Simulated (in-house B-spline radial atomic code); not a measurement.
Ionisation energies with and without relativity, with size and susceptibility from the Dirac run. Dirac energy differences include first-order Breit, QED and recoil terms. NIST's values go from ground level to ground level; the uncertainty of those that are theory runs from under 0.1 % in few-electron ions to several per cent in heavy many-electron ones. Computed with a radial B-spline atomic code at the basis-set limit: non-relativistic Hartree-Fock and Dirac-Hartree-Fock, averages of the configuration (point nuclei without relativity, finite nuclei with it).

Some pairs differ by more than the removed electron.

```tsv
ion	configuration	configuration after	ionisation non-relativistic (eV)	ionisation Dirac Breit and QED (eV)	tabulated value (eV)	tabulated kind	radius at density 0.001 (bohr)	diamagnetic susceptibility (10⁻⁶ cm³/mol)
Mn+	[Ar] 3d5 4s1	[Ar] 3d5	14.254	14.391	15.63999	measured	3.982	-20.989
Sr+	[Kr] 5s1	[Ar] 3d10 4s2 4p6	10.288	10.438	11.03028	measured	4.523	-35.65
Cd+	[Kr] 4d10 5s1	[Kr] 4d10	14.824	15.543	16.90831	measured	3.902	-30.473
U+	[Rn] 5f3 7s2	[Rn] 5f4	-	12.580	11.6	measured	5.086	-68.635
```

Run times: 15 timed runs behind this needed 0.05 to 2.3 s of wall time each (median 1.1 s), on one thread (processor not recorded).
